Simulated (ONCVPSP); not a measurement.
Which setting gave this result? (Cm, ONCV)

Base potential:

ONCVPSP 4.0.1 input, shortened (lines: element, Z, core and valence counts, functional; n l f; lmax; l rc ep ncon nbas qcut; lloc lpopt rc5 dvloc0; l nproj debl; icmod fcfact rcfact), BLYP, scalar-relativistic:

```
  Cm 96.00   13    6  -106131      upf
    1    0    2.00
    2    0    2.00
    2    1    6.00
    3    0    2.00
    3    1    6.00
    3    2   10.00
    4    0    2.00
    4    1    6.00
    4    2   10.00
    4    3   14.00
    5    0    2.00
    5    1    6.00
    5    2   10.00
    5    3    7.00
    6    0    2.00
    6    1    6.00
    6    2    1.00
    7    0    1.00
    7    1    1.00
    3
    0    2.35    0.00    3    8    6.30
    1    2.90    0.00    4    9    4.70
    2    3.45    0.00    3    8    3.90
    3    1.35    0.00    4    8   14.90
    3    5    1.35    0.00
    0    2    3.70
    1    2    2.40
    2    2    3.40
    3    0    0.80
    1    0.55    0.00
```

Cutoffs, loose and tight: the cutoffs (Ha) at which the residual kinetic energy of the hardest occupied pseudo-wave falls to 1 and 0.1 mHa per electron. They do not see the model core or the augmentation charge, which bear on the density cutoff. Test errors are all-electron minus pseudo excitation energies from the reference, over the configurations 5f7 6s2 6p6 6d1 7s2 7p0; 5f7 6s2 6p6 6d1 7s1 7p0; 5f7 6s2 6p6 6d1 7s0 7p0; 5f6 6s2 6p6 6d2 7s1 7p0; variants that change the core or the reference have their own tests.

Only the scale of all radii but the core radius (base = 1) is moved (2 further runs of the sweep failed or gave no value and are left out):

```csv
scale of all radii but the core radius (base = 1),"cutoff, loose","cutoff, tight",bound ghosts,largest test error (meV),median size of the test errors
0.77,82 Ha,95 Ha,"s, p",-20,5.9 meV
0.87,76 Ha,88 Ha,"s, p",-17,6.1 meV
1,70 Ha,81 Ha,"s, p",-34,7.0 meV
1.07,65 Ha,74 Ha,"s, p",-54,7.6 meV
1.12,56 Ha,63 Ha,"s, p, d",-80,8.3 meV
1.33,60 Ha,69 Ha,"s, p, d",-238,37.6 meV
```

Q: One more run gave cutoff, loose: 74 Ha; cutoff, tight: 86 Ha; bound ghosts: s, p; largest test error (meV): -21; median size of the test errors: 6.4 meV. Which value of the scale of all radii but the core radius (base = 1) was used?

A: 0.92. The median size of the test errors moves one way along this sweep, from 5.9 meV at 0.77 to 37.6 meV at 1.33, which places the run between 0.87 and 1.

Cost: 8 timed runs behind this took 5 to 6 s of wall time each (median 5.4 s), on one thread (processor not recorded).
